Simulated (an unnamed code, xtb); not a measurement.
H3InPSi: which of two structures lies lower

Structure a is `P[SiH][In]`, a doublet and structure b is a doublet given by its coordinates. Both are isolated molecules in the gas phase, relaxed with BLYP-D3(BJ)/def2-SVP; the shapes shown needn't be the lowest conformers.

a (Å):

```xyz
6

In   -1.2948    0.5213    1.9693
P    -0.2391   -0.3839   -1.1330
Si    1.1218   -0.0103    0.7763
H     1.3855   -1.5080    0.9815
H    -1.2665   -1.3140   -0.7328
H    -1.1088    0.7684   -1.1013
```

b (Å):

```xyz
6

In   -0.7675    2.2674   -1.2638
P     0.6095    0.7445    0.8355
Si   -1.4424   -0.0793    0.7424
H    -2.3786    0.0495    1.9134
H    -1.5398   -1.4416    0.1147
H     0.1944    1.8000    1.7352
```

Close contacts (Å): In1–P2 2.94, In1–Si3 3.16, P2–Si3 2.21, P2–H6 1.45, Si3–H4 1.50, Si3–H5 1.50.

Estimate which is lower in electronic energy at CCSD(T)/def2-SVP, and by roughly how much.

The CCSD(T)/def2-SVP calculation puts structure b lower, by 9.1 kcal/mol.

Level by level:

| level | geometry | E(b) − E(a) (kcal/mol) | departure from the last row (kcal/mol) | job, with rough time for the two |
| --- | --- | --- | --- | --- |
| GFN2-xTB | GFN2-xTB | −12.7 | −3.6 | optimisation |
| HF/STO-3G | GFN2-xTB | −19.6 | −10.5 | single point, 11 s |
| r2SCAN-D4/def2-SVP | GFN2-xTB | −10.6 | −1.5 | single point, 11 s |
| BLYP-D3(BJ)/def2-SVP | BLYP-D3(BJ)/def2-SVP | −8.2 | +0.9 | optimisation, 1.8 min |
| HF/def2-SVP | BLYP-D3(BJ)/def2-SVP | −8.4 | +0.7 | part of the CCSD(T) run |
| MP2/def2-SVP | BLYP-D3(BJ)/def2-SVP | −11.2 | −2.1 | part of the CCSD(T) run |
| CCSD(T)/def2-SVP | BLYP-D3(BJ)/def2-SVP | −9.1 |  | single point, 31 s |

None of the levels shown reverses the order. The largest departure from CCSD(T)/def2-SVP is that of HF/STO-3G, 10.5 kcal/mol. MP2 in a larger basis moves the difference by −0.4 kcal/mol, a step that isn't added because spin contamination makes open-shell MP2 unreliable in this search.

With harmonic frequencies from BLYP-D3(BJ)/def2-SVP (ideal gas, rigid rotor, one conformer each, 298.15 K, 1 atm): the zero-point term adds +0.1 kcal/mol; ΔH is −9.3 and ΔG −8.4 kcal/mol.

Open shells are spin-unrestricted, with notable spin contamination under HF/STO-3G. The correlated steps freeze 14 core orbitals; the filled d shell of In is correlated, in a basis made for valence electrons. Atoms past krypton carry core potentials in the def2 sets, other sets are all-electron and non-relativistic, and no spin–orbit term is included. Programs: unnamed code, xtb 6.7.1; the last row on 1 thread of Arm Neoverse V1 on a shared host.

Wall times with 6 atoms in the input: unnamed code (12 runs), 4.5 to 78 s each. They ran on one thread of Arm Neoverse V1. Each time covers all that its run computed. The machines were shared, so the times are rough. The unnamed code was a development build.
